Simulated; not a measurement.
Isolated molecules relaxed with PBE0-D4/def2-TZVP; ΔE leaves out vibrations. CCSD(T)/CBS adds triple-zeta CCSD(T) − MP2 to the extrapolated MP2 energy (def2 sets, frozen cores). This one scheme is used for every species. Each species was taken in one conformer, which may not be the lowest.

Consider the redistribution: `CB(Cl)OC(C)=O` + `N[Si](F)(Cl)Cl` → `CB(N)Cl` + `CC(=O)O[Si](F)(Cl)Cl`.

```csv
species,CCSD(T)/def2-TZVPP energy (Eh)
`CB(Cl)OC(C)=O`,-752.60749
`N[Si](F)(Cl)Cl`,-1364.34699
`CB(N)Cl`,-580.33372
`CC(=O)O[Si](F)(Cl)Cl`,-1536.63777
```

(1) Work out ΔE.

Largest T1 diagnostic among the species: 0.014.

Answers

(1) ΔE = (-580.33372) + (-1536.63777) − (-752.60749) − (-1364.34699) = -0.01701 Eh = -10.7 kcal/mol. CCSD(T)/CBS gives -10.5 kcal/mol.

In def2-TZVPP, CCSD(T) changes the Hartree–Fock value by −0.8 kcal/mol (the triples alone add −0.1 kcal/mol) and MP2 changes it by −1.1 kcal/mol.

Wall-clock times of runs on species here: PBE0-D4/def2-TZVP vibrational analysis (3 runs), 47 s to 2.8 min each. They ran on 2 to 4 threads of AMD EPYC 7R13 (where recorded), plus one NVIDIA H100 GPU for one of the runs. Some shared hosts and GPUs; development build.
